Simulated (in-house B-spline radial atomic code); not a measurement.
The outermost shell (largest non-relativistic mean radius) with and without relativity; Dirac values are averaged over j. Computed with an all-electron radial atomic-structure program (B-spline basis): non-relativistic Hartree-Fock and Dirac-Hartree-Fock, averages of the configuration (point nuclei without relativity, finite nuclei with it).

| ion | configuration | outermost shell | radius non-relativistic (bohr) | radius Dirac (bohr) | radius change (%) | level non-relativistic (eV) | level Dirac (eV) | spin-orbit splitting (eV) |
| --- | --- | --- | --- | --- | --- | --- | --- | --- |
| O3+ | [He] 2s2 2p1 | 2s | 0.9826 | 0.98165 | -0.096964 | -88.279 | -88.361 | - |
| Kr3+ | [Ar] 3d10 4s2 4p3 | ? | ? | ? | ? | ? | ? | ? |
| Xe3+ | [Kr] 4d10 5s2 5p3 | 5p | 2.0502 | 2.0259 | -1.1846 | -41.528 | -41.842 | 1.7119 |
| Ba3+ | [Kr] 4d10 5s2 5p5 | 5p | 1.8654 | 1.8421 | -1.2483 | -47.200 | -47.589 | 2.4161 |
| Ta3+ | [Xe] 4f14 5d2 | ? | ? | ? | ? | ? | ? | ? |
| Fr3+ | [Xe] 4f14 5d10 6s2 6p4 | 6p | 2.1525 | 2.076 | -3.556 | -40.731 | -41.898 | 5.8209 |
| Pu3+ | [Rn] 5f5 | 6p | 1.809 | 1.7065 | -5.6665 | -50.763 | -54.447 | 11.626 |
| Lr3+ | [Rn] 5f14 | 6p | 1.6061 | 1.4704 | -8.4476 | -57.199 | -64.607 | 20.844 |

Q: Fill in the row of Kr3+.

A: outermost shell: 4p; radius non-relativistic (bohr): 1.6839; radius Dirac (bohr): 1.6755; radius change (%): -0.49985; level non-relativistic (eV): -49.211; level Dirac (eV): -49.344; spin-orbit splitting (eV): 0.88747.

Q: Fill in the row of Ta3+.

A: outermost shell: 5d; radius non-relativistic (bohr): 1.8094; radius Dirac (bohr): 1.8434; radius change (%): 1.8797; level non-relativistic (eV): -35.563; level Dirac (eV): -34.444; spin-orbit splitting (eV): 0.65262.

Q: Which member changes most?

A: Lawrencium (Lr3+): its 6p shell contracts by 8.4 %.

Cost: 16 timed runs behind this took 0.03 to 2.2 s of wall time each (median 0.49 s), on one thread (processor not recorded).
